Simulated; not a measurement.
**Abstraction of Br: C2H3BrO + C3H7 → C2H3O + C3H7Br**

Species: C2H3BrO (acetyl bromide) `CC(=O)Br`, singlet; C3H7 `C[CH]C`, doublet; C2H3O (acetyl radical) `C[C]=O`, doublet; C3H7Br (2-bromopropane) `CC(C)Br`, singlet. A radical takes Br: the energy is the difference in strength between two C–Br bonds in different surroundings.

Shapes, held fixed at every level: PBE0-D4/def2-TZVP. Programs: an electronic-structure code. The zero-point and thermal change to 298 K, harmonic and unscaled (PBE0-D4/def2-TZVP), is +5.1 kJ/mol.

Task: Estimate ΔH(298 K) of this reaction.

Result: The highest level, CCSD(T)/def2-TZVPP, gives ΔH(298 K) = -10.5 kJ/mol; the levels span -10.5 to +11.7. They disagree on the sign: 2 of 7 are positive. The column of differences is taken from that level and isn't an error. No measured value is set beside it here. Open shells run unrestricted unless RO is named. Relativity is left out for Br unless named. Correlated rows may include outer-core shells of Br, which these sets cover unevenly. Core time is wall time times threads, on shared x86 and Arm servers, and rough.

```tsv
level	kind	ΔH(298 K) (kJ/mol)	less CCSD(T)/def2-TZVPP	core time (sum over the molecules)
HF/def2-SVP	Hartree–Fock	+4.1	+14.6	–
r2SCAN0-D4/def2-TZVPP	global hybrid	+11.7	+22.2	50 s
wB97X-V/def2-TZVPP	range-separated hybrid	-8.3	+2.2	72 s
B2PLYP/def2-TZVPP	double hybrid	-1.4	+9.1	52 s
MP2/def2-SVP	perturbation theory	-8.2	+2.3	–
CCSD(T)/def2-SVP	coupled cluster or CI	-7.2	+3.3	60 s
CCSD(T)/def2-TZVPP	coupled cluster or CI	-10.5	0.0	28 min
```

Timing: 24 timed runs behind this (inputs of 6 to 11 atoms) took 2.5 s to 6.4 min of wall time each (median 5.8 s), on 2 to 4 threads of Arm Neoverse V1 or Intel Xeon Platinum 8375C (where recorded). Of these: r2SCAN0-D4/def2-TZVPP single point (4 runs), 2.5 to 5.5 s each; CCSD(T)/def2-TZVPP single point (4 runs), 32 s to 6.4 min each. The times give a sense of scale, and aren't a controlled comparison. Some hosts were shared, so the times are rough. The program was a development build.
